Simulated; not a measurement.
Reactions of C2H7AlTe (`[AlH2][CH2]C[TeH]`).

Isolated molecules relaxed with PBE0-D4/def2-TZVP; ΔE leaves out vibrations. CCSD(T)/CBS adds triple-zeta CCSD(T) − MP2 to the extrapolated MP2 energy (def2 sets, frozen cores). This one scheme is used for every species. DFT in def2-TZVPP. def2 core potentials past Kr. For Ge, Sb, Se, Te outer-core shells are correlated without core-valence functions, which leaves a few kJ/mol of doubt a bond. Scalar relativity is left out up to krypton. One conformer a species, not always the lowest.

| reaction | PBE0-D4 (kcal/mol) | CCSD/CBS(def2) (kcal/mol) | MP2/CBS(def2) (kcal/mol) | ωB97X-V (kcal/mol) |
| --- | --- | --- | --- | --- |
| `[AlH2][CH2]C[TeH]` + `O=CN[SiH3]` → `O=C[N]([AlH2])[SiH3]` + `CC[TeH]` | -23.3 | -24.9 | -25.4 | -24.5 |
| `[AlH2][CH2]C[TeH]` + H₂ → H₂Te + `C[CH2][AlH2]` | -12.9 | -12.5 | -8.1 | -13.9 |
| `[AlH2][CH2]C[TeH]` + H–F → `FC[TeH]` + `[CH3][AlH2]` | 9.8 | 11.7 | 15.3 | 7.7 |
| `[AlH2][CH2]C[TeH]` + `[CH3][AlH2]` → `[AlH2][CH2][AlH2]` + `CC[TeH]` | -8.7 | -8.9 | -8.9 | -8.7 |
| `[AlH2][CH2]C[TeH]` + HCl → `ClC[TeH]` + `[CH3][AlH2]` | 5.8 | 6.1 | 6.3 | 4.9 |
| `[AlH2][CH2]C[TeH]` + `C1=NC1` → `[TeH]C1=NC1` + `C[CH2][AlH2]` | -5.9 | -3.9 | -4.7 | -5.3 |
| `[AlH2][CH2]C[TeH]` + stibine → `[SbH2][TeH]` + `C[CH2][AlH2]` | -27.4 | -27.0 | -27.5 | -26.2 |
| `[AlH2][CH2]C[TeH]` + GeH₄ → `[AlH2][CH2][CH2][GeH3]` + H₂Te | -3.0 | -3.0 | -1.6 | -3.6 |
| `[AlH2][CH2]C[TeH]` + `N[SiH3]` → `N[SiH2][TeH]` + `C[CH2][AlH2]` | -25.5 | -23.4 | -23.5 | -24.0 |
| `[AlH2][CH2]C[TeH]` + `[SiH3][SeH]` → `[AlH2][Se][SiH3]` + `CC[TeH]` | -34.7 | -35.0 | -36.0 | -34.1 |

Q: Give the CCSD(T)/CBS values in the same order. (Estimate.)

A: The calculation gave: -25.1, -10.8, 12.3, -9.0, 6.2, -4.1, -26.4, -2.5, -23.1, -35.0 kcal/mol.

Largest T1 diagnostic: 0.015, for `O=C[N]([AlH2])[SiH3]`.

Wall times of runs on species here (2 to 13 atoms): PBE0-D4/def2-TZVPP single point (23 runs), 0.05 to 4.5 s each; wB97X-V/def2-TZVPP single point (23 runs), 0.15 to 13 s each; PBE0-D4/def2-TZVP relaxation (23 runs), 0.15 to 77 s each; CCSD(T)/def2-TZVPP single point (23 runs), 0.1 s to 4.8 min each; PBE0-D4/def2-TZVP vibrational analysis (21 runs), 0.15 s to 2.5 min each. They ran on 2 to 4 threads of various Arm Neoverse and Intel Xeon processors (where recorded). Some hosts were shared, so the times are rough. The program was a development build.
